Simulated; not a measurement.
The copernicium ion Cn9+, configuration [Rn] 5f14 6d(3/2: 3, 5/2: 0) (not the ground configuration).

Calculated with a radial shooting solver on a logarithmic mesh with Libxc functionals: Dirac Kohn-Sham, PBE, spin-unpolarised, spherical densities, finite nucleus; Fermi nuclear charge, rms radius 6.07 fm (estimated from 0.836 A^(1/3) + 0.57 fm).

Energy parts (hartree):
total: -47336.0385
kinetic: 67556.9195
electron-nucleus: -130583.8015
Hartree: 16389.2361
exchange-correlation: -698.3925

Orbitals (lengths in bohr, moments of r in powers of bohr; r(90%) holds 90 % of the orbital's charge):
orbital,occ.,eigenvalue (hartree),r(90%)
1s1/2,2,-7036.349,0.0187
2s1/2,2,-1433.104,0.0652
2p1/2,2,-1397.810,0.0548
2p3/2,4,-999.4242,0.0728
3s1/2,2,-387.1545,0.159
3p1/2,2,-369.5020,0.151
3p3/2,4,-273.2403,0.184
3d3/2,4,-245.1701,0.163
3d5/2,6,-228.7166,0.171
4s1/2,2,-113.7620,0.329
4p1/2,2,-105.0511,0.326
4p3/2,4,-77.64800,0.386
4d3/2,4,-64.00665,0.383
4d5/2,6,-59.57874,0.399
4f5/2,6,-41.67569,0.381
4f7/2,8,-40.37381,0.388
5s1/2,2,-32.87402,0.639
5p1/2,2,-28.96952,0.654
5p3/2,4,-21.13231,0.773
5d3/2,4,-15.41902,0.832
5d5/2,6,-14.30728,0.868
5f5/2,6,-7.56778,1.04
5f7/2,8,-7.33150,1.07
6s1/2,2,-9.69088,1.29
6p1/2,2,-8.25914,1.37
6p3/2,4,-6.51075,1.63
6d3/2,3,-4.71105,1.93
6d5/2,0,-4.51634,2.00

The highest occupied level is 6d3/2 at -128.19 eV. Summed over all electrons, <r^2> = 33.13 bohr^2, which gives a Langevin (diamagnetic) susceptibility term of -26.2 x 10^-6 cm^3/mol. The density falls to 0.001 e/bohr^3 at r = 2.68 bohr.

Timing: the calculation behind this took 0.17 s (wall time) on one thread (processor not recorded).
